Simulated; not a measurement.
`[CH3][Zn][N](C)C` + `O[SiH3]` → `C[N](C)[Zn][O][SiH3]` + CH₄ at 500 K and 1 bar (ligand exchange at a Zn–C bond).

Isolated molecules relaxed with PBE0-D4/def2-TZVP; ΔE leaves out vibrations. CBS: MP2 limit from def2 TZ/QZ plus the TZ coupled-cluster correction, frozen cores. This one scheme is used for every species. Scalar relativity is left out up to krypton. One conformer a species, not always the lowest.

```csv
species,CCSD(T)/CBS energy (Eh),H − E (kJ/mol),S (J/(mol·K))
`[CH3][Zn][N](C)C`,-1952.64462,359.8,464.5
`O[SiH3]`,-366.69042,127.4,292.9
`C[N](C)[Zn][O][SiH3]`,-2278.90366,353.7,536.8
CH₄,-40.46206,135.6,206.8
```

H − E and S are ideal-gas, rigid-rotor, harmonic terms from PBE0-D4/def2-TZVP, for one conformer and one mirror image of each species. 1 Eh = 2625.50 kJ/mol, R = 8.31446 J/(mol·K).

Problem. By hand: ΔE, ΔH, ΔS and ΔG.

Solution. ΔE = (-2278.90366) + (-40.46206) − (-1952.64462) − (-366.69042) = -0.03068 Eh = -80.6 kJ/mol. Δ(H − E) = 353.7 + 135.6 − 359.8 − 127.4 = 2.1, so ΔH = -78.5 kJ/mol. ΔS = 536.8 + 206.8 − 464.5 − 292.9 = -13.8 J/(mol·K). ΔG = -78.5 − 500 × (-13.8)/1000 = -71.6 kJ/mol.

Problem. By hand: the equilibrium constant, and the temperature at which ΔG would vanish if ΔH and ΔS stayed fixed.

Solution. log₁₀ K = −ΔG/(RT ln 10) = 7.5. ΔG = 0 at ΔH/ΔS = 5688 K, far beyond where these terms or the molecules hold.

The number of gas molecules stays the same, so ΔS is small and ΔH decides. A doubt of 5 kJ/mol in ΔE shifts log₁₀ K by 0.5 here. Other conformers and mirror images would add mixing entropy, several J/(mol·K) or more a flexible species. Modes under 60 cm⁻¹, often nearly free rotors, make the harmonic entropy too high. These are equilibria of isolated gas molecules and say nothing of rates. Largest T1 diagnostic: 0.015 (customary marks: 0.02 for closed shells, 0.045 for open ones).

Wall-clock times of runs on species here (5 to 15 atoms): PBE0-D4/def2-TZVP relaxation (4 runs), 0.85 s to 1.7 min each on 2 threads, plus one NVIDIA H100 GPU for 2 of the runs; PBE0-D4/def2-TZVP vibrational analysis (4 runs), 1.7 s to 2.9 min each on 2 threads, plus one NVIDIA H100 GPU for 2 of the runs. The processor was AMD EPYC 7R13 (where recorded). Some hosts and some GPUs were shared with other jobs. The program was a development build.
